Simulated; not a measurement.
The numbers below are computed, except where a source is named.
Species: Tc IV. Configuration: [Kr] 4d4 (the NIST ground configuration). Code: a radial shooting solver on a logarithmic mesh with Libxc functionals. Model: Dirac Kohn-Sham, XLYP, spin-unpolarised, spherical densities, finite nucleus; open shells fill j = l - 1/2 first; Fermi nuclear charge, rms radius 4.4112 fm.

Normalised radial functions P(r) = r R(r) (large component), r in bohr:

r,3d5/2
0.002717,0.0000
0.003595,0.0001
0.004757,0.0002
0.006294,0.0004
0.008328,0.0010
0.01111,0.0023
0.0147,0.0049
0.01945,0.0107
0.02573,0.0226
0.03404,0.0466
0.0454,0.0948
0.06008,0.1812
0.07949,0.3280
0.1052,0.5547
0.1403,0.8721
0.1856,1.2187
0.2456,1.5026
0.3249,1.5948
0.4299,1.4167
0.5734,1.0068
0.7587,0.5582
1.004,0.2267
1.328,0.0621
1.757,0.0104
2.344,0.0008
3.101,0.0000
4.104,0.0000
5.43,0.0000
7.184,0.0000

3d5/2: eigenvalue -278.88 eV, 0 radial nodes, <r> = 0.400 bohr, 90 % of the charge inside 0.639 bohr.

Cost: the run behind this needed 0.14 s on one thread of Intel Xeon Platinum 8488C. The host was shared with other jobs, which can slow a run.
